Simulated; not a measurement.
Reactions of C3H8OSi, SMILES `CC=C(O)[SiH3]`.

Program: an electronic-structure code. Geometries: PBE0-D4/def2-TZVP. ΔE: electronic, gas phase. CCSD(T)/CBS is the MP2 limit (def2-TZVPP, def2-QZVPP) plus CCSD(T) − MP2 in def2-TZVPP, frozen cores. This one scheme is used for every species. Double bonds are as drawn, so ΔE can hold a change between cis and trans. DFT in def2-TZVPP. def2 core potentials past Kr. For Hf, Sn outer-core shells are correlated without core-valence functions, which leaves a few kJ/mol of doubt a bond. One conformer a species, not always the lowest.

```csv
reaction,CCSD(T)/CBS(def2) (kcal/mol)
`C/C=C(\O)[SiH3]` + `N#CO` → `COC#N` + `C=C(O)[SiH3]`,12.1
`C/C=C(\O)[SiH3]` → `CC1(O)C[SiH2]1`,13.2
`C/C=C(\O)[SiH3]` + `C=CNC` → `C=CN(C)[SiH3]` + `C/C=C/O`,?
`C/C=C(\O)[SiH3]` + `N[Si](O)(F)F` → `O[Si](F)(F)[SiH3]` + `C/C=C(\N)O`,?
`C/C=C(\O)[SiH3]` + `B[SiH](O)[SiH3]` → `B[SiH]([SiH3])O[SiH3]` + `C/C=C/O`,-26.5
`C/C=C(\O)[SiH3]` + `CB1CN1` → `CB1CN1[SiH3]` + `C/C=C/O`,-19.0
`C/C=C(\O)[SiH3]` + `[OH][Al]([OH])[Cl]` → `C[O][Al]([OH])[Cl]` + `C=C(O)[SiH3]`,17.4
`C/C=C(\O)[SiH3]` + `C[O][Hf]([NH2])([OH])[OH]` → `C[O][Hf]([NH2])([OH])[O][SiH3]` + `C/C=C/O`,-29.8
`C/C=C(\O)[SiH3]` + `BSC` → `CSB[SiH3]` + `C/C=C/O`,0.5
`C/C=C(\O)[SiH3]` + `[Cl][SnH3]` → `[SiH3][SnH2][Cl]` + `C/C=C/O`,?
```

Fill in the missing values. (Estimate.)

The calculation gave: `C/C=C(\O)[SiH3]` + `C=CNC` → `C=CN(C)[SiH3]` + `C/C=C/O`: -14.9 kcal/mol; `C/C=C(\O)[SiH3]` + `N[Si](O)(F)F` → `O[Si](F)(F)[SiH3]` + `C/C=C(\N)O`: +27.6 kcal/mol; `C/C=C(\O)[SiH3]` + `[Cl][SnH3]` → `[SiH3][SnH2][Cl]` + `C/C=C/O`: -9.5 kcal/mol.

Largest T1 diagnostic: 0.015, for `CSB[SiH3]`.

Wall times of runs on species here (4 to 16 atoms): PBE0-D4/def2-TZVPP single point (23 runs), 0.9 to 5.5 s each on 2 to 4 threads, plus one NVIDIA H100 GPU for 2 of the runs; PBE0-D4/def2-TZVP vibrational analysis (19 runs), 15 s to 3.8 min each on 2 to 4 threads, plus one NVIDIA H100 GPU for 3 of the runs. They ran on various AMD EPYC, Arm Neoverse and Intel Xeon processors (where recorded). Some hosts and some GPUs were shared, and the program was a development build.
